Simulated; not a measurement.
Values are calculated unless marked as measured or tabulated.
Species: Ds I. Configuration: [Rn] 5f14 6d9 7s1 (a chosen configuration; the ground configuration is not known). Level of theory: scalar-relativistic Kohn-Sham, PBEsol, spin-unpolarised, spherical densities, point nucleus (a radial shooting solver on a logarithmic mesh with Libxc functionals).

X-ray form factor f0, the Fourier transform of the density (f0(0) = 110):

sin(theta)/lambda (1/angstrom),f0 (electrons)
0.05,108.587
0.1,104.846
0.15,99.827
0.2,94.419
0.25,89.117
0.3,84.118
0.4,75.193
0.5,67.608
0.6,61.175
0.8,51.041
1,43.622
1.25,36.915
1.5,31.891
2,24.087

The calculation behind this took 0.21 s of wall time on one thread (processor not recorded).
